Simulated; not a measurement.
All-electron atom: Ca4+ in [Ne] 3s2 3p4.

All-electron calculation, Dirac Kohn-Sham, PBE, spin-unpolarised, spherical densities, finite nucleus; open shells are shared between the two j in proportion to 2j + 1; Fermi nuclear charge, rms radius 3.4776 fm. Program: a radial shooting solver on a logarithmic mesh with Libxc functionals.

Energy parts (hartree):
part                       energy
total                  -675.26343
kinetic                 680.69603
electron-nucleus      -1572.47584
Hartree                 250.90043
exchange-correlation    -34.38405

Orbitals (lengths in bohr, moments of r in powers of bohr; <r^-3> diverges for s and p1/2; r(90%) holds 90 % of the orbital's charge):
| orbital | occ. | eigenvalue (hartree) | r(90%) | <1/r> | <r^-3> | <r^2> |
|---|---|---|---|---|---|---|
| 1s1/2 | 2 | -147.3212 | 0.137 | 19.74 | - | 0.007941 |
| 2s1/2 | 2 | -17.34574 | 0.566 | 4.062 | - | 0.1565 |
| 2p1/2 | 2 | -14.52040 | 0.537 | 3.988 | - | 0.1309 |
| 2p3/2 | 4 | -14.38422 | 0.540 | 3.946 | 185.1 | 0.1328 |
| 3s1/2 | 2 | -3.58401 | 1.62 | 1.279 | - | 1.375 |
| 3p1/2 | 1.33333 | -2.85560 | 1.75 | 1.180 | - | 1.553 |
| 3p3/2 | 2.66667 | -2.83857 | 1.76 | 1.172 | 23.29 | 1.568 |
| 3d3/2 | 0 | -1.75067 | 2.07 | 0.9547 | 1.998 | 2.017 |
| 3d5/2 | 0 | -1.74909 | 2.08 | 0.9534 | 1.984 | 2.021 |
| 4s1/2 | 0 | -1.26125 | 3.67 | 0.5302 | - | 7.433 |

The highest occupied level is 3p3/2 at -77.241 eV. The density falls to 0.001 e/bohr^3 at r = 2.66 bohr. Summed over all electrons, <r^2> = 10.12 bohr^2, which gives a Langevin (diamagnetic) susceptibility term of -8.02 x 10^-6 cm^3/mol. For comparison, the ionisation energy in NIST's Atomic Spectra Database is 84.3 eV (semi-empirical). In exact Kohn-Sham theory the highest level is minus the ionisation energy, but local and semilocal functionals leave it too shallow, through self-interaction and a potential that decays too fast; potentials with the right tail come closer.

Beside tabulated values, note that spin-unpolarised runs miss the spin-polarisation part of the exchange energy of open shells.

Timing: the calculation behind this took 0.06 s (wall time) on one thread (processor not recorded).
